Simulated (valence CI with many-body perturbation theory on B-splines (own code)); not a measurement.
# Mt76+: electric-dipole lines

Level of theory: relativistic CI+MBPT: five valence electrons over a frozen Dirac-Fock core [Ar] 3d10, radial functions for each j: 11 s, 11 p, 10 d, 8 f, 5 g, 2 h, with the one-electron correlation potential Σ1, the two-electron term Σ2, the three-electron term Σ3, Breit, model QED; selected CI, second order for the rest, scaled by the run's own slope (own B-spline code, finite nucleus).

The last digits are not significant, and no measured levels were compared; by estimate large intervals hold to a few tenths of a per cent, small ones and those within an open d or f shell to about a per cent. Among the levels kept, up to 2200 cm⁻¹ of a level comes from second order outside the variational space, and about a tenth of that is noise between levels of different J, which matters for small intervals.

Lines 51 to 100 of 600 in falling wavelength, among levels below 156.09 Ry, chosen from the strongest by gf and those to the six lowest levels. Wavelengths and rates use the calculated energies. Electric multipoles are in the length gauge with retardation, E1 and E2 with the static RPA response of the core. Weak lines are less certain than strong ones. Lines between different terms over intervals too small for the method are left out, as are lines whose strength nearly cancels. The highest levels of a list are the least certain.

Levels are named by their leading jj configuration (3d3/2^4 stands for four electrons in 3d with j = 3/2), which in mixed levels can hold well under half, so a name can repeat and another be missing. Letters in brackets count levels of one name in rising energy.

```csv
λ vac (nm),Upper,Lower,A (s⁻¹),log gf,Branch %
6.067,(4s 4p1/2^2 4d3/2 4f7/2) J=7/2 [a],(4s^2 4p1/2 4d3/2 4f7/2) J=7/2 [a],3.92e+10,-0.76,4.5
6.066,(4s 4p1/2^2 4p3/2^2) J=5/2,(4s^2 4p1/2 4p3/2^2) J=3/2,4.75e+10,-0.80,1.2
6.044,(4s 4p1/2^2 4p3/2 4d5/2) J=5/2 [a],(4s^2 4p1/2 4p3/2 4d5/2) J=3/2 [a],5.23e+10,-0.76,1.3
6.035,(4s 4p1/2^2 4d3/2 4d5/2) J=9/2,(4s^2 4p1/2 4d3/2 4d5/2) J=9/2,4.43e+10,-0.62,10.1
6.034,(4s 4p1/2^2 4d5/2^2) J=1/2,(4s^2 4p1/2 4d5/2^2) J=1/2,1.08e+11,-0.93,2.8
6.032,(4s 4p1/2^2 4p3/2 4d5/2) J=7/2 [b],(4s^2 4p1/2 4p3/2 4d5/2) J=5/2 [b],2.50e+10,-0.96,0.2
6.021,(4s 4p1/2^2 4d3/2 4f7/2) J=5/2 [a],(4s^2 4p1/2 4d3/2 4f7/2) J=5/2 [a],3.79e+10,-0.91,4.5
6.019,(4s 4p1/2^2 4d3/2 4f7/2) J=9/2 [a],(4s^2 4p1/2 4d3/2 4f7/2) J=9/2 [a],5.00e+10,-0.57,6.7
6.017,(4s 4p1/2^2 4d3/2 4f7/2) J=7/2 [a],(4s^2 4p1/2 4d3/2 4f7/2) J=9/2 [a],4.16e+10,-0.74,4.8
6.009,(4s 4p1/2^2 4d3/2 4d5/2) J=5/2 [a],(4s^2 4p1/2 4d3/2 4d5/2) J=7/2 [a],3.25e+10,-0.98,2.2
6.003,(4s 4p1/2^2 4d3/2 4f5/2) J=7/2 [a],(4s^2 4p1/2 4d3/2 4f5/2) J=9/2,8.96e+10,-0.41,29.1
5.995,(4s 4p1/2^2 4p3/2 4f5/2) J=7/2 [b],(4s^2 4p1/2 4d3/2 4d5/2) J=7/2 [b],2.74e+10,-0.93,0.2
5.985,(4s 4p1/2 4p3/2^2 4d3/2) J=5/2 [c],(4s^2 4p3/2^2 4d3/2) J=5/2,4.56e+10,-0.83,0.1
5.959,(4s 4p1/2 4p3/2^2 4d3/2) J=7/2 [c],(4s^2 4p3/2^2 4d3/2) J=7/2,5.99e+10,-0.59,0.2
5.934,(4s 4p1/2^2 4d3/2 4f7/2) J=11/2,(4s^2 4p1/2 4d3/2 4f7/2) J=11/2,5.29e+10,-0.47,7.8
5.928,(4s 4p1/2^2 4d3/2^2) J=5/2,(4s^2 4p1/2 4d3/2^2) J=5/2,6.10e+10,-0.71,20.7
5.919,(4s 4p1/2^2 4d3/2 4f5/2) J=5/2 [b],(4s^2 4p1/2 4d3/2 4f5/2) J=7/2 [a],6.97e+10,-0.66,2.3
5.911,(4s 4p1/2^2 4d3/2 4f7/2) J=7/2 [b],(4s^2 4p1/2 4d3/2 4f7/2) J=5/2 [a],3.54e+10,-0.83,4.2
5.897,(4s 4p1/2^2 4p3/2^2) J=1/2,(4s^2 4p1/2 4p3/2^2) J=1/2,1.06e+11,-0.95,1.1
5.873,(4s 4p1/2^2 4p3/2 4d5/2) J=3/2 [b],(4s^2 4p1/2 4p3/2 4d5/2) J=3/2 [b],6.14e+10,-0.90,0.5
5.853,(4s 4p1/2^2 4d5/2^2) J=3/2,(4s^2 4p1/2 4d5/2^2) J=5/2,9.67e+10,-0.70,2.4
5.848,(4s 4p1/2^2 4d3/2 4f7/2) J=5/2 [b],(4s^2 4p1/2 4d3/2 4f7/2) J=3/2,3.79e+10,-0.93,2.2
5.844,(4s 4p1/2^2 4d3/2 4f7/2) J=9/2 [b],(4s^2 4p1/2 4d3/2 4f7/2) J=11/2,8.48e+10,-0.36,10.6
5.831,(4s 4p1/2^2 4p3/2 4d5/2) J=3/2 [a],(4s^2 4p1/2 4p3/2 4d5/2) J=5/2 [a],7.95e+10,-0.79,2.1
5.792,(4s 4p1/2^2 4d3/2 4f5/2) J=7/2 [b],(4s^2 4p1/2 4d3/2 4f5/2) J=7/2 [a],4.71e+10,-0.72,1.8
5.773,(4s 4p1/2^2 4p3/2 4f7/2) J=5/2 [b],(4s^2 4p1/2 4p3/2 4f7/2) J=3/2,7.43e+10,-0.65,0.5
5.770,(4s 4p1/2^2 4d5/2^2) J=7/2,(4s^2 4p1/2 4d5/2^2) J=9/2,9.07e+10,-0.44,1.6
5.763,(4s 4p1/2^2 4d3/2 4d5/2) J=7/2 [b],(4s^2 4p1/2 4d3/2 4d5/2) J=9/2,7.97e+10,-0.50,2.9
5.746,(4s 4p1/2^2 4p3/2 4d5/2) J=7/2 [a],(4s^2 4p1/2 4p3/2 4d5/2) J=9/2,3.66e+10,-0.84,1.3
5.742,(4s 4p1/2^2 4d3/2 4f7/2) J=7/2 [b],(4s^2 4p1/2 4d3/2 4f7/2) J=9/2 [a],3.98e+10,-0.80,4.8
5.730,(4s 4p1/2^2 4d3/2 4f5/2) J=9/2,(4s^2 4p1/2 4d3/2 4f5/2) J=9/2,6.25e+10,-0.51,23.2
5.720,(4s 4p1/2^2 4p3/2 4f7/2) J=5/2 [b],(4s^2 4p1/2 4p3/2 4f7/2) J=5/2 [b],6.61e+10,-0.71,0.5
5.694,(4s 4p1/2^2 4d5/2^2) J=7/2,(4s^2 4p1/2 4d5/2^2) J=7/2,3.25e+10,-0.90,0.6
5.655,(4s 4p1/2^2 4p3/2 4f7/2) J=7/2 [b],(4s^2 4p1/2 4p3/2 4f7/2) J=9/2 [b],7.96e+10,-0.52,0.6
5.647,(4s 4p1/2^2 4p3/2 4f5/2) J=7/2 [b],(4s^2 4p1/2 4p3/2 4f5/2) J=9/2,1.02e+11,-0.41,0.9
5.640,(4s 4p1/2^2 4p3/2 4d5/2) J=5/2 [b],(4s^2 4p1/2 4p3/2 4d5/2) J=7/2 [b],1.06e+11,-0.52,0.8
5.618,(4s 4p1/2^2 4p3/2 4f7/2) J=7/2 [b],(4s^2 4p1/2 4p3/2 4f7/2) J=7/2 [b],4.64e+10,-0.76,0.4
5.591,(4s 4p1/2^2 4p3/2 4f7/2) J=9/2 [b],(4s^2 4p1/2 4p3/2 4f7/2) J=11/2,1.06e+11,-0.31,0.8
5.576,(4s 4p1/2 4p3/2^3) J=3/2 [b],(4s^2 4p3/2^3) J=3/2,6.62e+10,-0.91,0.2
5.575,(4p1/2^2 4p3/2^3) J=3/2,(4s 4p1/2 4p3/2^3) J=5/2,9.94e+10,-0.73,0.4
5.559,(4s 4p1/2^2 4d3/2 4d5/2) J=5/2 [b],(4s^2 4p1/2 4d3/2 4d5/2) J=7/2 [a],5.25e+10,-0.84,2.0
5.552,(4s 4p1/2^2 4p3/2 4d5/2) J=5/2 [b],(4s^2 4p1/2 4p3/2 4d5/2) J=5/2 [b],3.78e+10,-0.98,0.3
5.551,(4s 4p1/2^2 4p3/2^2) J=3/2,(4s^2 4p1/2 4p3/2^2) J=5/2,1.20e+11,-0.66,0.7
5.520,(4s 4p1/2^2 4p3/2 4f7/2) J=7/2 [b],(4s^2 4p1/2 4p3/2 4f7/2) J=5/2 [a],3.50e+10,-0.89,0.3
5.508,(4s 4p1/2^2 4p3/2 4f5/2) J=5/2 [b],(4s^2 4p1/2 4p3/2 4f5/2) J=7/2 [a],6.78e+10,-0.73,0.5
5.473,(4s 4p1/2^2 4p3/2 4d5/2) J=7/2 [b],(4s^2 4p1/2 4p3/2 4d5/2) J=9/2,7.59e+10,-0.56,0.6
5.465,(4s 4p1/2^2 4p3/2 4d3/2) J=5/2 [b],(4s^2 4p1/2 4p3/2 4d3/2) J=7/2,1.15e+11,-0.51,0.6
5.418,(4s 4p1/2^2 4p3/2 4f7/2) J=9/2 [b],(4s^2 4p1/2 4p3/2 4f7/2) J=9/2 [a],3.74e+10,-0.78,0.3
5.415,(4s 4p1/2^2 4p3/2 4d3/2) J=3/2 [b],(4s^2 4p1/2 4p3/2 4d3/2) J=5/2 [a],6.36e+10,-0.95,0.6
5.335,(4s 4p1/2^2 4p3/2^2) J=3/2,(4s^2 4p1/2 4p3/2^2) J=3/2,4.09e+10,-1.16,0.2
```

Problem. How does gf follow from A for the line at 5.618 nm?

Solution. gf = 1.4992 × (2J+1)_upper × A / σ², with σ = 1779914 cm⁻¹ and 2J+1 = 8: gf = 0.176.

The calculation behind this needed 8.8 min on one thread of Arm Neoverse N1. The host was shared with other jobs, which can slow a run.
